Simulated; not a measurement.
Reactions of C2H5ClOSi, SMILES `OC(Cl)=C[SiH3]`.

Program: an electronic-structure code. Geometries: PBE0-D4/def2-TZVP. ΔE: electronic, gas phase. CCSD(T)/CBS adds triple-zeta CCSD(T) − MP2 to the extrapolated MP2 energy (def2 sets, frozen cores). This one scheme is used for every species. Double bonds are as drawn, so ΔE can hold a change between cis and trans. For Mg outer-core shells are correlated without core-valence functions, which leaves a few kJ/mol of doubt a bond. One conformer a species, not always the lowest.

```tsv
reaction	CCSD(T)/CBS(def2) (eV)
`O/C(Cl)=C/[SiH3]` + `C[SiH]1B[SiH2]1` → `C[SiH]1[SiH2]B1[SiH3]` + `C=C(O)Cl`	-0.08
`O/C(Cl)=C/[SiH3]` + `BNCC` → `BN([SiH3])CC` + `C=C(O)Cl`	-0.22
`O/C(Cl)=C/[SiH3]` + `NCS` → `NCS[SiH3]` + `C=C(O)Cl`	-0.43
`O/C(Cl)=C/[SiH3]` + `O[SiH]` → `[SiH]O[SiH3]` + `C=C(O)Cl`	?
`O/C(Cl)=C/[SiH3]` + `[OH][Mg][O][SiH3]` → `[SiH3][O][Mg][O][SiH3]` + `C=C(O)Cl`	-1.15
`O/C(Cl)=C/[SiH3]` + `OB1N[SiH2]1` → `[SiH3]OB1N[SiH2]1` + `C=C(O)Cl`	?
```

**Question.** Fill in the missing values. (Best estimate.)

**Answer.** Computed: `O/C(Cl)=C/[SiH3]` + `O[SiH]` → `[SiH]O[SiH3]` + `C=C(O)Cl`: -0.83 eV; `O/C(Cl)=C/[SiH3]` + `OB1N[SiH2]1` → `[SiH3]OB1N[SiH2]1` + `C=C(O)Cl`: -0.87 eV.

Largest T1 diagnostic: 0.016, for `O[SiH]`.

Wall-clock times of runs on species here (4 to 15 atoms): PBE0-D4/def2-TZVP relaxation (14 runs), 2.1 to 71 s each; PBE0-D4/def2-TZVP vibrational analysis (11 runs), 6 s to 7.2 min each. They ran on 2 to 4 threads of various AMD EPYC, Arm Neoverse and Intel Xeon processors (where recorded). Some hosts were shared with other jobs. The program was a development build.
